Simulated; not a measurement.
The numbers below are computed, except where a source is named.
Md, 101 electrons, occupied as [Rn] 5f13 7s2. Code: a radial shooting solver on a logarithmic mesh with Libxc functionals. Model: Dirac Kohn-Sham, BLYP, spin-unpolarised, spherical densities, finite nucleus; open shells are shared between the two j in proportion to 2j + 1; Fermi nuclear charge, rms radius 5.89 fm (estimated from 0.836 A^(1/3) + 0.57 fm).

X-ray form factor f0, the Fourier transform of the density (f0(0) = 101):

| sin(theta)/lambda (1/angstrom) | f0 (electrons) |
|---|---|
| 0.05 | 99.504 |
| 0.1 | 95.876 |
| 0.15 | 91.372 |
| 0.2 | 86.564 |
| 0.25 | 81.690 |
| 0.3 | 76.936 |
| 0.4 | 68.306 |
| 0.5 | 61.127 |
| 0.6 | 55.249 |
| 0.8 | 46.273 |
| 1 | 39.703 |
| 1.25 | 33.456 |
| 1.5 | 28.431 |
| 2 | 20.771 |

Timing: the calculation behind this took 0.28 s on one thread (processor not recorded).
